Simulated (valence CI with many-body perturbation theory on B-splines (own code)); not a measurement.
Rn⁴⁺: electric-dipole lines

Method: valence CI with perturbative core correlation (CI+MBPT): four valence electrons over a frozen Dirac-Fock core [Xe] 4f14 5d10, radial functions for each j: 11 s, 11 p, 9 d, 7 f, 5 g, 2 h, 1 i, with the one-electron correlation potential Σ1, the two-electron term Σ2, the three-electron term Σ3, Breit, model QED; selected CI, second order for the rest, scaled by the run's own slope (own B-spline code, finite nucleus).

No measured spectrum was set against this ion. As an estimate, levels hold to about 250 cm⁻¹ or 0.2 % of their energy and the worst to 1 %, as in measured heavy ions of charge 2 to 7; those with d or f electrons hold less well. Core correlation moves these levels by up to 15000 cm⁻¹, and in measured spectra 5 to 20 % of such shifts remained as error; rates that hang on mixing are uncertain with them. The list stops below the first excitations out of the core.

Lines 201 to 229 of 229 in falling wavelength, among levels below 34.258 eV, chosen from the strongest by gf and those to the six lowest levels. Wavelengths and rates use the calculated energies, so an error of 400 cm⁻¹ moves a line at 61.41 nm by 0.25 % and its rate by three times that or more. Electric multipoles are in the length gauge, E1 and E2 with the static RPA response of the core. Weak lines are less certain than strong ones. Lines between different terms over intervals too small for the method are left out, as are lines whose strength nearly cancels. The highest levels of a list are the least certain.

Levels are named by their leading jj configuration (3d3/2^4 stands for four electrons in 3d with j = 3/2), which in mixed levels can hold well under half, so a name can repeat and another be missing. Letters in brackets count levels of one name in rising energy.

| λ vac (nm) | Upper | Lower | A (s⁻¹) | S (a.u.) with core polarisation | S without |
| --- | --- | --- | --- | --- | --- |
| 61.41 | (6s 6p1/2 6p3/2^2) J=2 [b] | (6s^2 6p1/2 6p3/2) J=1 | 3.77e+09 | 2.16e+00 | 2.71e+00 |
| 60.94 | (6s 6p1/2 6p3/2^2) J=1 [b] | (6s^2 6p1/2 6p3/2) J=2 | 1.22e+10 | 4.08e+00 | 5.61e+00 |
| 58.99 | (6s 6p1/2 6p3/2^2) J=1 [b] | (6s^2 6p1/2 6p3/2) J=1 | 3.49e+09 | 1.06e+00 | 1.54e+00 |
| 57.61 | (6s^2 6p3/2 6d5/2) J=2 | (6s^2 6p1/2 6p3/2) J=2 | 8.02e+06 | 3.78e-03 | 1.90e-03 |
| 57.30 | (6s 6p3/2^3) J=1 | (6s^2 6p3/2^2) J=2 | 9.58e+09 | 2.67e+00 | 3.86e+00 |
| 55.87 | (6s^2 6p3/2 6d5/2) J=2 | (6s^2 6p1/2 6p3/2) J=1 | 1.16e+08 | 5.00e-02 | 5.58e-02 |
| 55.47 | (6s^2 6p3/2 6d3/2) J=3 | (6s^2 6p1/2 6p3/2) J=2 | 1.61e+10 | 9.50e+00 | 1.19e+01 |
| 55.18 | (6s^2 6p3/2 6d3/2) J=2 | (6s^2 6p1/2 6p3/2) J=2 | 1.65e+10 | 6.83e+00 | 8.97e+00 |
| 55.09 | (6s^2 6p3/2 6d3/2) J=1 | (6s^2 6p1/2 6p3/2) J=2 | 1.72e+09 | 4.26e-01 | 5.72e-01 |
| 54.67 | (6s^2 6p1/2 6d3/2) J=1 | (6s^2 6p1/2^2) J=0 | 1.95e+10 | 4.72e+00 | 6.20e+00 |
| 53.58 | (6s^2 6p3/2 6d3/2) J=2 | (6s^2 6p1/2 6p3/2) J=1 | 7.08e+09 | 2.69e+00 | 3.45e+00 |
| 53.49 | (6s^2 6p3/2 6d3/2) J=1 | (6s^2 6p1/2 6p3/2) J=1 | 1.73e+10 | 3.93e+00 | 5.05e+00 |
| 53.17 | (6s^2 6p1/2 7s) J=1 | (6s^2 6p1/2^2) J=0 | 5.78e+09 | 1.29e+00 | 1.37e+00 |
| 53.06 | (6s^2 6p3/2 7s) J=1 [a] | (6s^2 6p1/2 6p3/2) J=2 | 4.30e+09 | 9.50e-01 | 1.09e+00 |
| 52.97 | (6s^2 6p3/2 6d3/2) J=0 | (6s^2 6p1/2 6p3/2) J=1 | 1.76e+10 | 1.29e+00 | 1.67e+00 |
| 52.34 | (6s^2 6p3/2 7s) J=2 | (6s^2 6p1/2 6p3/2) J=2 | 1.83e+09 | 6.47e-01 | 5.76e-01 |
| 51.90 | (6s^2 6p3/2 6d5/2) J=3 | (6s^2 6p1/2 6p3/2) J=2 | 1.07e+09 | 5.18e-01 | 6.06e-01 |
| 51.62 | (6s 6p1/2 6p3/2^2) J=1 [a] | (6s^2 6p1/2^2) J=0 | 2.83e+08 | 5.76e-02 | 7.93e-02 |
| 51.58 | (6s^2 6p3/2 7s) J=1 [a] | (6s^2 6p1/2 6p3/2) J=1 | 2.04e+07 | 4.14e-03 | 1.19e-02 |
| 50.89 | (6s^2 6p3/2 7s) J=2 | (6s^2 6p1/2 6p3/2) J=1 | 1.87e+09 | 6.08e-01 | 5.61e-01 |
| 49.89 | (6s^2 6p3/2 7s) J=1 [b] | (6s^2 6p1/2 6p3/2) J=2 | 3.13e+08 | 5.75e-02 | 3.10e-02 |
| 49.02 | (6s 6p1/2 6p3/2^2) J=1 [b] | (6s^2 6p1/2^2) J=0 | 4.21e+06 | 7.34e-04 | 5.74e-03 |
| 48.54 | (6s 6p3/2^3) J=2 | (6s^2 6p1/2 6p3/2) J=1 | 2.03e+06 | 5.73e-04 | 2.74e-04 |
| 46.77 | (6s 6p3/2^3) J=1 | (6s^2 6p1/2 6p3/2) J=2 | 1.95e+07 | 2.96e-03 | 1.67e-03 |
| 45.61 | (6s 6p3/2^3) J=1 | (6s^2 6p1/2 6p3/2) J=1 | 2.81e+06 | 3.94e-04 | 1.74e-03 |
| 45.16 | (6s^2 6p3/2 6d3/2) J=1 | (6s^2 6p1/2^2) J=0 | 7.59e+06 | 1.03e-03 | 1.22e-03 |
| 43.79 | (6s^2 6p3/2 7s) J=1 [a] | (6s^2 6p1/2^2) J=0 | 2.90e+06 | 3.61e-04 | 1.33e-03 |
| 41.60 | (6s^2 6p3/2 7s) J=1 [b] | (6s^2 6p1/2^2) J=0 | 9.94e+06 | 1.06e-03 | 1.84e-03 |
| 39.41 | (6s 6p3/2^3) J=1 | (6s^2 6p1/2^2) J=0 | 1.11e+06 | 1.00e-04 | 2.86e-05 |

Time and hardware: the run behind this took 7.8 min on one thread of Intel Xeon at 2.3 GHz. The host was shared with other jobs, which can slow a run.
